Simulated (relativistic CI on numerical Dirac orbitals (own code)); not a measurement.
# Es2+: computed level list

Method of calculation: Dirac-Coulomb-Breit CI, orbitals from a KLI potential per configuration, model QED (radiative potential, 1s self-energy scaled to tabulated hydrogen-like ionisation energies), valence Slater integrals scaled by 0.7 (own radial code, finite nucleus).

Configurations in the expansion (outside the closed core [Rn]): 5f11.

The lowest level is 5f11 4I°_15/2, with 89 % of that term; Hund's rules for 5f11 give 4I° with J = 15/2, in agreement.

| No. | Configuration | Term | J | E (cm⁻¹) | % | Next component (%) | jj configuration (%) |
| --- | --- | --- | --- | --- | --- | --- | --- |
| 1 | 5f11 | 4I° | 15/2 | 0.0 | 89 | 11 2K° | 5f7/2^5 (89) |
| 2 | 5f11 | 2G° | 9/2 | 7021.7 | 42 | 36 4F° | 5f7/2^5 (97) |
| 3 | 5f11 | 2H° | 11/2 | 8691.8 | 55 | 24 4G° | 5f7/2^5 (82) |
| 4 | 5f11 | 4I° | 13/2 | 10836.4 | 96 | 3 2K° | 5f5/2^5 5f7/2^6 (96) |
| 5 | 5f11 | 2P° | 3/2 | 11135.3 | 36 | 30 2D° | 5f7/2^5 (95) |
| 6 | 5f11 | 4F° | 9/2 | 16734.8 | 33 | 32 4I° | 5f5/2^5 5f7/2^6 (93) |
| 7 | 5f11 | 2D° | 5/2 | 17240.3 | 50 | 37 4F° | 5f7/2^5 (70) |
| 8 | 5f11 | 4G° | 11/2 | 18615.3 | 48 | 46 4I° | 5f5/2^5 5f7/2^6 (68) |
| 9 | 5f11 | 4F° | 7/2 | 19064.1 | 82 | 11 2G° | 5f5/2^5 5f7/2^6 (82) |
| 10 | 5f11 | 4S° | 3/2 | 20372.6 | 47 | 29 4F° | 5f5/2^5 5f7/2^6 (96) |
| 11 | 5f11 | 2G° | 7/2 | 21161.7 | 35 | 31 4G° | 5f7/2^5 (59) |
| 12 | 5f11 | 2K° | 15/2 | 21739.0 | 75 | 14 2L° | 5f5/2^5 5f7/2^6 (83) |
| 13 | 5f11 | 4G° | 9/2 | 23027.6 | 62 | 18 4F° | 5f5/2^5 5f7/2^6 (90) |
| 14 | 5f11 | 2D° | 5/2 | 26012.5 | 42 | 27 4D° | 5f5/2^5 5f7/2^6 (70) |
| 15 | 5f11 | 2H° | 11/2 | 26366.6 | 52 | 33 4I° | 5f5/2^4 5f7/2^7 (74) |
| 16 | 5f11 | 2P° | 1/2 | 26613.9 | 85 | 15 4D° | 5f5/2^5 5f7/2^6 (97) |
| 17 | 5f11 | 2K° | 13/2 | 27348.7 | 56 | 43 2I° | 5f5/2^5 5f7/2^6 (88) |
| 18 | 5f11 | 4F° | 3/2 | 28817.7 | 29 | 25 4D° | 5f5/2^5 5f7/2^6 (69) |
| 19 | 5f11 | 4I° | 9/2 | 28971.0 | 42 | 26 4G° | 5f5/2^4 5f7/2^7 (78) |
| 20 | 5f11 | 4G° | 5/2 | 29437.2 | 49 | 21 2F° | 5f5/2^5 5f7/2^6 (88) |
| 21 | 5f11 | 4D° | 7/2 | 30020.7 | 75 | 11 2G° | 5f5/2^5 5f7/2^6 (76) |
| 22 | 5f11 | 2I° | 11/2 | 30026.5 | 55 | 33 2H° | 5f5/2^5 5f7/2^6 (89) |
| 23 | 5f11 | 2L° | 17/2 | 30737.8 | 100 |  | 5f5/2^5 5f7/2^6 (100) |
| 24 | 5f11 | 4G° | 7/2 | 34324.3 | 46 | 44 2G° | 5f5/2^4 5f7/2^7 (91) |
| 25 | 5f11 | 2D° | 5/2 | 34959.8 | 48 | 30 4F° | 5f5/2^4 5f7/2^7 (92) |
| 26 | 5f11 | 2H° | 9/2 | 36178.1 | 79 | 20 2G° | 5f5/2^5 5f7/2^6 (78) |
| 27 | 5f11 | 4D° | 3/2 | 36505.5 | 35 | 22 2P° | 5f5/2^4 5f7/2^7 (72) |
| 28 | 5f11 | 2I° | 13/2 | 37443.8 | 56 | 41 2K° | 5f5/2^4 5f7/2^7 (84) |
| 29 | 5f11 | 2D° | 3/2 | 41104.1 | 43 | 24 2P° | 5f5/2^4 5f7/2^7 (84) |
| 30 | 5f11 | 2L° | 15/2 | 41488.9 | 85 | 14 2K° | 5f5/2^4 5f7/2^7 (94) |

Energies count from the lowest computed level; ° marks odd parity. Filled j subshells are mostly left out of the jj labels.

The mean weight of the leading LS term, summed over parents, in these 30 levels is 58 %, and that of the leading jj configuration (from the same eigenvectors) 84 %, so jj coupling describes them better and the LS labels are nominal.

One configuration and one scale for all Slater integrals: terms of lower spin can come out thousands of cm⁻¹ low, and their order can be wrong.

LS names give the leading component of a level, which can be under half, so a name can repeat, a term be missing and a line seem to break the LS rules.

Timing: the run behind this took 0.18 s (wall time) on one thread (processor not recorded).
